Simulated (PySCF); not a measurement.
Computed vibrations of Pt(CO)2

Pt(CO)2 (singlet). PySCF 2.14.0, RKS PBE0, Pt def2-SVP with ECP60, C def2-SVP, O def2-SVP; non-relativistic Hamiltonian with scalar-relativistic core potentials where named; density fitting; no spin-orbit coupling. Central differences of gradients.

```xyz
5

Pt    0.0000    0.0000    0.0000
C     0.0000    0.0000    1.9132
O     0.0000    0.0000    3.0489
C     0.0000    0.0000   -1.9132
O     0.0000    0.0000   -3.0489
```

Run from Python with OMP_NUM_THREADS=2. Where DIIS fails, smearing, a level shift and second-order steps follow.
It took 13 s on 2 threads of Arm Neoverse V2, on a shared host.

What are the harmonic wavenumbers and infrared intensities?

Modes are labelled in D∞h; negative numbers are unstable modes, those under 60 cm⁻¹ near the noise; a finer grid moves soft modes by up to 10 cm⁻¹.
```csv
cm⁻¹,km/mol,symmetry
-28,–,πu
-28,–,πu
338,0.0,πg
338,0.0,πg
395,144.3,σu+
444,0.0,πu
444,0.0,πu
495,0.0,σg+
2177,1921.0,σu+
2275,0.0,σg+
```

Is this a minimum?

Probably not: 2 unstable, though so soft as to be near the noise; the lowest moves the atoms so:
```
Pt  -0.14  0.01  0.00
C    0.27 -0.02  0.00
O    0.65 -0.04  0.00
C    0.27 -0.02  0.00
O    0.65 -0.04  0.00
```
